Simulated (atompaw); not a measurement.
**Plane-wave convergence, PAW (atompaw) potential for Pr (Z = 59)**

* Element: Pr
* Generator: atompaw 4.2.0.5
* Type: PAW
* Functional: PBE
* Relativity: scalar-relativistic
* Frozen core: [Kr] 4d10 4f2
* Valence charge: 11
* Reference configuration: 5s2 5p6 5d1 6s2 6p0
* Partial waves: 5s (bound): rc 1.75 bohr; 6s (bound): rc 2.05 bohr; 5p (bound): rc 2.05 bohr; 6p (bound, empty): rc 3.00 bohr; 5d (bound): rc 3.00 bohr; 5d channel at 1.2 Ry: rc 3.00 bohr
* Local potential: bessel scheme, radius 2.75 bohr
* Core correction: smooth core density matched at 1.90 bohr
* Augmentation charge: sinc compensation charge, radius 2.45 bohr; PAW radius 3.00 bohr; waves and projectors: custom polynom vanderbiltortho

The pseudo-atom Hamiltonian at the reference potential is diagonalised in spherical Bessel functions j_l(qr) that vanish at 20 bohr, with q² up to the cutoff. All-electron valence levels (Ry): 5s -3.0993, 6s -0.2798, 5p -1.7620, 6p -0.0988, 5d -0.2205.

Q: How do the lowest levels (Ry) of each channel move with the cutoff, and are there ghosts?

A:

```
cutoff (Ry)     s #1     s #2     p #1     p #2    p #3     d #1    f #1  Σ f·Δε (mRy)
          8  -3.0640  -0.2791  -1.6792  -0.0986  0.0450  -0.2179  0.0915         571.3
         12  -3.0814  -0.2797  -1.7587  -0.0987  0.0449  -0.2201  0.0915          56.2
         18  -3.0976  -0.2798  -1.7616  -0.0988  0.0449  -0.2205  0.0915           5.7
         21  -3.0987  -0.2798  -1.7617  -0.0988  0.0449  -0.2205  0.0915           2.9
         30  -3.0989  -0.2798  -1.7619  -0.0988  0.0449  -0.2205  0.0915           0.9
         40  -3.0993  -0.2798  -1.7620  -0.0988  0.0449  -0.2205  0.0915           0.1
        400  -3.0993  -0.2798  -1.7620  -0.0988  0.0449  -0.2205  0.0915           0.0
```

Result: no extra level below or beside the all-electron valence levels (s, p, d, f tested); 10 mRy is reached at 18 Ry and 1 mRy at 30 Ry.

Cost: the atompaw run behind this needed 16 s on one thread (processor not recorded).
